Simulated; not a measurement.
The numbers below are computed, except where a source is named.
Q: Coherent X-ray form factor from a spherical all-electron density. Level of theory: scalar-relativistic Kohn-Sham, r2SCAN, spin-polarised, spherical densities, finite nucleus; meta-GGA in the generalised Kohn-Sham scheme; Fermi nuclear charge, rms radius of each element as measured or else 0.836 A^(1/3) + 0.57 fm (a radial shooting solver on a logarithmic mesh with Libxc functionals).

sin(theta)/lambda (1/angstrom),f0 (electrons)
0.05,54.910
0.1,54.640
0.15,54.194
0.2,53.580
0.25,52.805
0.3,51.882
0.4,49.640
0.5,46.973
0.6,44.014
0.8,37.744
1,31.750
1.25,25.518
1.5,21.002
2,15.939

The species is in the configuration that NIST lists as its ground one. Which atom or ion scatters so?

A: The astatine ion At30+, [Kr] 4d10 4f9. Extrapolating in s^2 from the first two rows gives f0(0) = 55.0, near the electron count 55; among species with that count, the fall with angle is slower the higher Z, and the table is that of Z = 85; from so few rows the species is fixed only to a neighbour or two.

The run behind this took 0.17 s on one thread (processor not recorded).
